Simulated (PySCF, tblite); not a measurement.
One entry of a table of gas-phase calculations, keyed by method. Lists by class give the value and the number of equivalent atoms.

```json
{
 "formula": "C5H14OSi2",
 "smiles": "COC[SiH2][SiH2]C1CC1",
 "inchi": "InChI=1S/C5H14OSi2/c1-6-4-7-8-5-2-3-5/h5H,2-4,7-8H2,1H3",
 "charge": 0,
 "multiplicity": 1,
 "geometry_level": "GFN2-xTB",
 "atoms_angstrom": [
  ["C", 2.426, 0.999, 1.141],
  ["O", 1.771, 0.0, 0.409],
  ["C", 1.805, 0.206, -0.992],
  ["Si", 0.868, -1.299, -1.708],
  ["Si", -0.975, -1.641, -0.35],
  ["C", -1.988, -0.049, -0.23],
  ["C", -2.824, 0.244, 0.984],
  ["C", -1.573, 1.02, 0.74],
  ["H", 2.332, 0.739, 2.194],
  ["H", 1.97, 1.983, 0.965],
  ["H", 3.489, 1.056, 0.873],
  ["H", 2.845, 0.274, -1.339],
  ["H", 1.322, 1.161, -1.242],
  ["H", 1.819, -2.418, -1.737],
  ["H", 0.606, -0.98, -3.122],
  ["H", -0.646, -2.059, 1.019],
  ["H", -1.876, -2.676, -0.889],
  ["H", -2.398, 0.317, -1.166],
  ["H", -3.774, 0.741, 0.847],
  ["H", -2.83, -0.477, 1.787],
  ["H", -0.723, 0.824, 1.376],
  ["H", -1.659, 2.055, 0.439]
 ],
 "electronic_structure_code": "PySCF",
 "results": {
  "GFN2-xTB geometry": {
   "point_group": "C1",
   "rotational_constants_GHz": [1.637, 0.988, 0.7]
  },
  "PBE0/pcSseg-1 ground state and GIAO shieldings, non-relativistic": {
   "dipole_D": 1.93,
   "homo_eV": -7.54,
   "lumo_eV": 0.34,
   "shift_vs_computed_TMS_C_by_class_ppm": [
    [64.8, 1],
    [63.0, 1],
    [5.1, 2],
    [-7.2, 1]
   ],
   "shift_vs_computed_TMS_H_by_class_ppm": [
    [3.96, 2],
    [3.81, 2],
    [3.51, 3],
    [3.45, 2],
    [0.66, 2],
    [0.28, 2],
    [-0.39, 1]
   ],
   "shielding_other_nuclei_by_class_ppm": [
    ["O", 319.9, 1],
    ["Si", 411.3, 1],
    ["Si", 423.8, 1]
   ],
   "charges_hirshfeld_e_by_atom": [-0.04, -0.13, -0.09, 0.24, 0.24, -0.13, -0.09, -0.09, 0.05, 0.04, 0.04, 0.03, 0.03, -0.08, -0.08, -0.07, -0.09, 0.04, 0.05, 0.04, 0.04, 0.04]
  },
  "GFN2-xTB harmonic vibrations, gas phase": {
   "strongest_ir_bands_cm-1_km_per_mol_modes": [
    [643.6, 514.0, 1],
    [694.3, 216.8, 1],
    [2151.1, 342.9, 1],
    [2164.3, 273.8, 1],
    [2202.0, 308.2, 1],
    [2204.6, 310.2, 1]
   ],
   "zpe_kcal_per_mol": 107.6
  }
 }
}
```

A dipole of 1.93 D is allowed in C1, and pure rotational transitions are dipole-allowed. The dipole equals about 6.4 × 10⁻³⁰ C·m (1 D = 3.33564 × 10⁻³⁰ C·m). With B = h/(8π²I), that is 505.379 GHz u Å² over I, the principal moments of inertia are 308.8, 511.3 and 721.8 u Å² (most abundant isotopes). The rotational constants make it an asymmetric top with κ = (2B − A − C)/(A − C) = -0.38, nearer the prolate limit (−1).

One conformer (not necessarily the lowest) at the GFN2-xTB geometry, without solvent or vibrations. NMR classes are plain means over equivalent atoms (diastereotopic ones count apart unless rotation or inversion swaps them), as if these changed places fast; in this geometry the members of some classes differ.

The values belong to the conformer `[CH3:1][O:2][CH2:3][SiH2:4][SiH2:5][CH:6]1[CH2:7][CH2:8]1`: C1–O2–C3–Si4 179°, O2–C3–Si4–Si5 42°, C3–Si4–Si5–C6 55°, Si4–Si5–C6–C7 -152°.

Wall times with 22 atoms in the input: PBE0/pcSseg-1 NMR shielding in PySCF, 1.8 min, on one thread of Arm Neoverse N1. The hosts were shared with other jobs.
